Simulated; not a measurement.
Consider the formal exchange of groups at the Si–O bond: `[SiH3]OB(Cl)Cl` + `F[CH]([AlH2])[SiH3]` → `F[CH]([SiH3])[AlH][SiH3]` + `OB(Cl)Cl`.

Program: an electronic-structure code. Geometries: PBE0-D4/def2-TZVP. ΔE: electronic, gas phase. CCSD(T)/CBS is the MP2 limit (def2-TZVPP, def2-QZVPP) plus CCSD(T) − MP2 in def2-TZVPP, frozen cores. This one scheme is used for every species. Functionals use def2-TZVPP. B3LYP here is the variant with VWN-RPA as its local correlation; programs differ in this. One conformer a species, not always the lowest.

```
             level  ΔE (kcal/mol)
          B3LYP-D4           19.2
           ωB97X-V           18.6
           ωB97M-V           19.8
               PBE           12.2
              PBE0           14.1
    MP2/def2-TZVPP           21.0
     HF/def2-QZVPP           25.8
SCS-MP2/def2-QZVPP           22.4
```

Question: What does CCSD(T)/CBS give? (An estimate is asked.)

Answer: Computed: +19.0 kcal/mol. The listed levels differ from it by 0.2, -0.4, 0.8, -6.8, -4.9, 2.0, 6.8, 3.4 kcal/mol.

Largest T1 diagnostic among the species: 0.013.

In def2-TZVPP, CCSD(T) changes the Hartree–Fock value by −6.6 kcal/mol (the triples alone add −0.8 kcal/mol) and MP2 changes it by −4.2 kcal/mol. From PBE to PBE0 (25 % exact exchange), in def2-TZVPP and without D4, ΔE moves by +1.9 kcal/mol.

CCSD(T)/CBS has its own doubt, a few kJ/mol and more with outer-core shells, so smaller differences from it don't rank the levels.

Wall-clock times of runs on species here (5 to 13 atoms): PBE0-D4/def2-TZVPP single point (4 runs), 1.8 to 4.5 s each; B97M-V/def2-TZVPP single point (3 runs), 3.6 to 14 s each; MP2/def2-QZVPP single point (3 runs), 14 to 27 s each; PBE0-D4/def2-TZVP vibrational analysis (3 runs), 54 s to 3 min each. They ran on 2 to 4 threads of various AMD EPYC and Arm Neoverse processors. The hosts were shared, and the program was a development build.
